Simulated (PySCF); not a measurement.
Screening by computed properties: pick the candidate that meets the target.

All species are isolated and taken at one optimised geometry, non-relativistic unless stated. Electronic properties by PySCF.

The conformers computed, where there is a choice (atom-mapped SMILES and torsion angles):
- `[CH3:1][CH2:2][CH2:3][N:4]([CH3:5])[CH3:6]`: C1–C2–C3–N4 -173°, C2–C3–N4–C5 -66°
- `[CH3:1][O:2][CH2:3][CH:4]=[O:5]`: C1–O2–C3–C4 -76°, O2–C3–C4–O5 162°
- `[CH3:1][S:2](=[O:3])(=[O:4])[CH:5]1[CH2:6][O:7][CH2:8]1`: C1–S2–C5–C6 -47°
- `[CH:1]#[C:2][C:3]#[C:4][CH2:5][CH2:6][CH:7]=[CH2:8]`: C4–C5–C6–C7 179°, C5–C6–C7–C8 119°
- `[CH3:1][CH2:2][NH:3][GeH2:4][GeH2:5][GeH3:6]`: C1–C2–N3–Ge4 -83°, C2–N3–Ge4–Ge5 67°, N3–Ge4–Ge5–Ge6 173°
- `[CH3:1][CH:2]([CH3:3])[N:4]([CH3:5])[CH3:6]`: C1–C2–N4–C5 -73°

(1) Wanted: HOMO–LUMO gap above 6.5 eV (PBE0/def2-SVPD) and vertical ionisation energy above 9.2 eV (ΔSCF PBE0/def2-SVPD), at PBE0-D3(BJ)/def2-SVP geometries. Which candidate meets both?
A. `[NH3]->[Cu][c]1ccccc1`
B. `CC(F)=[Se]`
C. `C(=O)COC`
D. `Fc1cccc(F)c1`
E. `CCCN(C)C`

(2) Wanted: smallest rotational constant between 1.4 GHz and 2.5 GHz (PBE0-D3(BJ)/def2-SVP) and dipole moment above 1.3 D (PBE0/def2-SVPD), at PBE0-D3(BJ)/def2-SVP geometries. Which candidate meets both?
A. `CCCN(C)C`
B. `CS(=O)(=O)C1COC1`
C. `O(C)CC=O`
D. `C(F)(C)=[Se]`
E. `Fc1cccc(F)c1`
F. `C#CC#CCCC=C`

(3) Wanted: HOMO energy below -7.3 eV (PBE0/def2-SVPD) and lowest singlet excitation below 5.4 eV (TDDFT PBE0/def2-SVPD), at PBE0-D3(BJ)/def2-SVP geometries. Which candidate meets both?
A. `CC[NH][GeH2][GeH2][GeH3]`
B. `CS(=O)(=O)C1COC1`
C. `CC(F)=[Se]`
D. `CCCN(C)C`
E. `C=CCCC#CC#C`
F. `C1=C\C=C/C=C\C=C/1`
G. `COCC=O`

(4) Wanted: electronic spatial extent ⟨r²⟩ about the centre of nuclear charge below 600 bohr² (PBE0/def2-SVPD) and static isotropic polarisability below 58 au (PBE0/def2-SVPD), at PBE0-D3(BJ)/def2-SVP geometries. Which candidate meets both?
A. `CC(F)=[Se]`
B. `CS(=O)(=O)C1COC1`
C. `CC(C)N(C)C`
D. `CC[NH][GeH2][GeH2][GeH3]`
E. `[NH3]->[Cu][SH]`
F. `C#CC#CCCC=C`
G. `Fc1cccc(F)c1`

Results:

(1) D. Computed values:
| species | HOMO–LUMO gap | vertical ionisation energy |
| --- | --- | --- |
| CC(F)=[Se] | 4.36 eV | 9.01 eV |
| [NH3]->[Cu][c]1ccccc1 | 4.88 eV | 7.47 eV |
| C(=O)COC | 6.28 eV | 9.65 eV |
| Fc1cccc(F)c1 | 6.67 eV | 9.40 eV |
| CCCN(C)C | 6.85 eV | 8.05 eV |

(2) D. Computed values:
| species | smallest rotational constant | dipole moment |
| --- | --- | --- |
| C#CC#CCCC=C | 0.587 GHz | 1.13 D |
| Fc1cccc(F)c1 | 1.200 GHz | 1.46 D |
| CS(=O)(=O)C1COC1 | 1.320 GHz | 3.22 D |
| CCCN(C)C | 1.556 GHz | 0.39 D |
| C(F)(C)=[Se] | 2.333 GHz | 2.44 D |
| O(C)CC=O | 2.604 GHz | 2.13 D |

(3) G. Computed values:
```
                 species  HOMO energy  lowest singlet excitation
        CS(=O)(=O)C1COC1     -8.02 eV                    6.99 eV
                  COCC=O     -7.43 eV                    4.08 eV
             C=CCCC#CC#C     -7.15 eV                    4.66 eV
              CC(F)=[Se]     -6.72 eV                    2.67 eV
CC[NH][GeH2][GeH2][GeH3]     -6.39 eV                    5.06 eV
      C1=C\C=C/C=C\C=C/1     -6.18 eV                    3.46 eV
                CCCN(C)C     -6.07 eV                    5.76 eV
```

(4) A. Computed values:
| species | electronic spatial extent ⟨r²⟩ about the centre of nuclear charge | static isotropic polarisability |
| --- | --- | --- |
| CC(F)=[Se] | 482 bohr² | 55.8 au |
| [NH3]->[Cu][SH] | 505 bohr² | 61.0 au |
| CC(C)N(C)C | 681 bohr² | 73.0 au |
| Fc1cccc(F)c1 | 878 bohr² | 67.7 au |
| CS(=O)(=O)C1COC1 | 1025 bohr² | 75.5 au |
| C#CC#CCCC=C | 1835 bohr² | 105.3 au |
| CC[NH][GeH2][GeH2][GeH3] | 2818 bohr² | 140.2 au |

Wall-clock times with 7 to 19 atoms in the input: PBE0-D3(BJ)/def2-SVP geometry optimisation (6 runs), 21 s to 2.2 min each; TDDFT PBE0/def2-SVPD (11 runs), 15 s to 3.3 min each. They ran on one thread of Arm Neoverse V2 or Intel Xeon 6975P-C (where recorded). Each time covers all that its run computed. Some hosts were shared with other jobs, which can slow a run.
